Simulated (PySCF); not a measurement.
PySCF input for Ga(H)(F)2(NH3) (F2GaH4N), SMILES N.[GaH]([F])[F] (of its parts, which are bonded in the computed structure), neutral, multiplicity 1, ωB97X-D3(BJ)/def2-SVP. Coordinates come from a ωB97X-D3(BJ)/def2-SVP optimisation.

```python
import numpy as np
from pyscf import gto, scf, dft, df
from pyscf.hessian import thermo

mol = gto.M(
    atom='''
    Ga    0.26118249    0.34532883   -0.00000000
    H     0.51854218    1.87745116   -0.00000000
    F     0.56567438   -0.61420997    1.46420911
    F     0.56567438   -0.61420998   -1.46420910
    N    -1.78212759   -0.11239263    0.00000000
    H    -2.46377173    0.64665674   -0.00000000
    H    -1.92933661   -0.69338681    0.82872870
    H    -1.92933662   -0.69338680   -0.82872871
    ''',
    basis='def2-SVP',
    charge=0,
    spin=0,
    max_memory=1600,
    verbose=3,
)
mf = dft.RKS(mol, xc='wb97x-d3bj').density_fit(auxbasis='def2-universal-jkfit')
mf.grids.level = 3
mf.conv_tol = 1e-11
mf.max_cycle = 100
mf.kernel()

# [left out here: the lines that compute and print the analytic Hessian (its translational invariance restored by hand, since the grid's response is missing), thermochemistry and intensities]
```

Program output:

```
converged SCF energy = -2181.3692310904

WARN: DFTD3 does not support analytical Hessian, using finite difference


WARN: Mole.unit (angstrom) is changed to Bohr

Mode                                 0                   1                   2
Irrep
Freq [cm^-1]                      121.8535            149.1588            167.3491
Reduced mass [au]                   3.2981              1.0856              4.5508
Force const [Dyne/A]                0.0289              0.0142              0.0751
Char temp [K]                     175.3200            214.6062            240.7781
Normal mode                   x     y     z       x     y     z       x     y     z
       0  Ga                -0.00 -0.00  0.03    0.00  0.00 -0.00   -0.04 -0.03 -0.00
       1   H                -0.00 -0.00  0.01    0.00  0.00  0.02   -0.17 -0.00  0.00
       2   F                 0.10  0.01  0.01   -0.02 -0.02 -0.01    0.11  0.01 -0.01
       3   F                -0.10 -0.01  0.01    0.02  0.02 -0.01    0.11  0.01  0.01
       4   N                 0.00  0.00 -0.13    0.00 -0.00  0.04   -0.07  0.09  0.00
       5   H                 0.00  0.00 -0.36   -0.00 -0.00 -0.50    0.07  0.22 -0.00
       6   H                -0.22  0.05 -0.14   -0.14  0.45  0.33   -0.19  0.12 -0.00
       7   H                 0.22 -0.05 -0.14    0.14 -0.45  0.33   -0.19  0.12  0.00
Mode                                 3                   4                   5
Irrep
Freq [cm^-1]                      203.7788            384.9094            545.7631
Reduced mass [au]                  16.1410              4.7885              1.1531
Force const [Dyne/A]                0.3949              0.4180              0.2024
Char temp [K]                     293.1924            553.7989            785.2316
Normal mode                   x     y     z       x     y     z       x     y     z
       0  Ga                -0.01  0.05  0.00    0.05  0.01  0.00    0.02  0.00 -0.00
       1   H                -0.01  0.05 -0.00   -0.07  0.02 -0.00   -0.76  0.14  0.00
       2   F                 0.02 -0.10 -0.10   -0.01  0.00 -0.01   -0.03 -0.01 -0.01
       3   F                 0.02 -0.10  0.10   -0.01  0.00  0.01   -0.03 -0.01  0.01
       4   N                 0.00  0.00 -0.00   -0.20 -0.05  0.00    0.05 -0.04  0.00
       5   H                -0.07 -0.06  0.00   -0.22 -0.07 -0.00    0.37  0.25 -0.00
       6   H                 0.06 -0.02 -0.00   -0.22 -0.05 -0.01   -0.18  0.04  0.01
       7   H                 0.06 -0.02  0.00   -0.22 -0.05  0.01   -0.18  0.04 -0.01
Mode                                 6                   7                   8
Irrep
Freq [cm^-1]                      575.8400            659.3751            665.6337
Reduced mass [au]                   1.1877              1.7206              1.2357
Force const [Dyne/A]                0.2320              0.4407              0.3226
Char temp [K]                     828.5056            948.6939            957.6987
Normal mode                   x     y     z       x     y     z       x     y     z
       0  Ga                 0.00 -0.00 -0.02    0.00 -0.01 -0.00    0.00 -0.00  0.00
       1   H                -0.00  0.00  0.68    0.49 -0.09 -0.00   -0.00  0.00 -0.70
       2   F                 0.02 -0.00  0.03   -0.02  0.05 -0.08    0.02 -0.04  0.03
       3   F                -0.02  0.00  0.03   -0.02  0.05  0.08   -0.02  0.04  0.03
       4   N                -0.00  0.00 -0.08    0.02 -0.07 -0.00   -0.00  0.00 -0.07
       5   H                -0.00  0.00  0.12    0.36  0.24 -0.00   -0.00 -0.00  0.11
       6   H                 0.37  0.17  0.11   -0.25  0.02  0.01    0.34  0.15  0.10
       7   H                -0.37 -0.17  0.11   -0.25  0.02 -0.01   -0.34 -0.15  0.10
Mode                                 9                  10                  11
Irrep
Freq [cm^-1]                      671.6770            696.8583           1190.4544
Reduced mass [au]                   3.0278              6.8923              1.2086
Force const [Dyne/A]                0.8048              1.9720              1.0092
Char temp [K]                     966.3937           1002.6239           1712.7989
Normal mode                   x     y     z       x     y     z       x     y     z
       0  Ga                -0.01  0.04  0.00    0.00 -0.00  0.06    0.00 -0.00 -0.00
       1   H                 0.27 -0.01 -0.00    0.00 -0.00 -0.04   -0.00  0.00  0.00
       2   F                 0.02 -0.07  0.09   -0.02  0.07 -0.11    0.00  0.00 -0.00
       3   F                 0.02 -0.07 -0.09    0.02 -0.07 -0.11    0.00  0.00  0.00
       4   N                -0.01 -0.06 -0.00    0.00 -0.00 -0.03   -0.11 -0.04  0.00
       5   H                 0.29  0.21  0.00    0.00  0.00  0.08    0.37  0.36  0.00
       6   H                -0.22  0.02  0.01    0.20  0.09  0.06    0.49  0.09  0.17
       7   H                -0.22  0.02 -0.01   -0.20 -0.09  0.06    0.49  0.09 -0.17
Mode                                12                  13                  14
Irrep
Freq [cm^-1]                     1610.2768           1635.2619           2061.5467
Reduced mass [au]                   1.0562              1.0583              1.0207
Force const [Dyne/A]                1.6136              1.6674              2.5558
Char temp [K]                    2316.8298           2352.7777           2966.1067
Normal mode                   x     y     z       x     y     z       x     y     z
       0  Ga                -0.00 -0.00  0.00   -0.00 -0.00 -0.00    0.00  0.01  0.00
       1   H                -0.00 -0.00 -0.00   -0.01  0.00  0.00   -0.17 -0.98 -0.00
       2   F                 0.00  0.00 -0.00    0.00 -0.00 -0.00    0.00  0.00 -0.00
       3   F                -0.00 -0.00 -0.00    0.00 -0.00  0.00    0.00  0.00  0.00
       4   N                 0.00 -0.00  0.06    0.02 -0.06 -0.00    0.00  0.00 -0.00
       5   H                -0.00 -0.00 -0.73   -0.19 -0.23  0.00    0.00  0.00  0.00
       6   H                 0.35 -0.28 -0.08   -0.07  0.52  0.38    0.00  0.00 -0.00
       7   H                -0.35  0.28 -0.08   -0.07  0.52 -0.38    0.00  0.00  0.00
Mode                                15                  16                  17
Irrep
Freq [cm^-1]                     3496.5196           3619.7754           3642.3766
Reduced mass [au]                   1.0281              1.0930              1.0933
Force const [Dyne/A]                7.4053              8.4377              8.5457
Char temp [K]                    5030.7132           5208.0509           5240.5689
Normal mode                   x     y     z       x     y     z       x     y     z
       0  Ga                 0.00  0.00 -0.00   -0.00 -0.00 -0.00    0.00  0.00 -0.00
       1   H                -0.00 -0.00  0.00    0.00  0.00 -0.00   -0.00  0.00 -0.00
       2   F                -0.00  0.00 -0.00   -0.00  0.00 -0.00    0.00  0.00 -0.00
       3   F                -0.00  0.00  0.00    0.00 -0.00 -0.00    0.00  0.00  0.00
       4   N                 0.03  0.02  0.00    0.00 -0.00 -0.08   -0.03  0.07 -0.00
       5   H                -0.32  0.39  0.00   -0.00  0.00 -0.01    0.55 -0.62 -0.00
       6   H                -0.07 -0.34  0.49   -0.10 -0.39  0.54   -0.06 -0.18  0.28
       7   H                -0.07 -0.34 -0.49    0.10  0.39  0.54   -0.06 -0.18 -0.28
temperature 298.1500 [K]
pressure 101325.00 [Pa]
Rotational constants [GHz] 4.93365 4.57252 3.20667
Symmetry number 1
Zero-point energy (ZPE) 0.05034 [Eh]   132177.833 [J/mol]
                           tot       elec      trans        rot        vib
Entropy [J/mol/K]       335.142      0.000    169.039    108.364     57.740
Cv [J/mol/K]             88.244      0.000     12.472     12.472     63.301
Cp [J/mol/K]             96.559      0.000     20.786     12.472     63.301
Internal energy [J/mol]                      3718.434   3718.434 141936.908
Internal energy [Eh]   -2181.31234  -2181.36923
Enthalpy [J/mol]                             6197.391   3718.434 141936.908
Enthalpy [Eh]          -2181.31139
Gibbs free energy [J/mol]                  -44201.448 -28590.144 124721.599
Gibbs free energy [Eh] -2181.34945
mode   freq/cm-1   IR/(km/mol)
   1      121.85         4.330
   2      149.16         0.419
   3      167.35        29.877
   4      203.78        19.449
   5      384.91        24.319
   6      545.76        82.539
   7      575.84        24.309
   8      659.38        30.807
   9      665.63        71.816
  10      671.68       116.589
  11      696.86       131.264
  12     1190.45       205.955
  13     1610.28        28.414
  14     1635.26        25.980
  15     2061.55       138.360
  16     3496.52        26.452
  17     3619.78        75.892
  18     3642.38        60.651
max |gradient| / (hartree/bohr): 9.459656285765476e-05
APT charges: [ 1.6146 -0.3381 -0.6859 -0.6859 -0.5729  0.2126  0.2279  0.2279]
```

The calculation finished and met its thresholds.

Cost: around 90 core-seconds (rough).
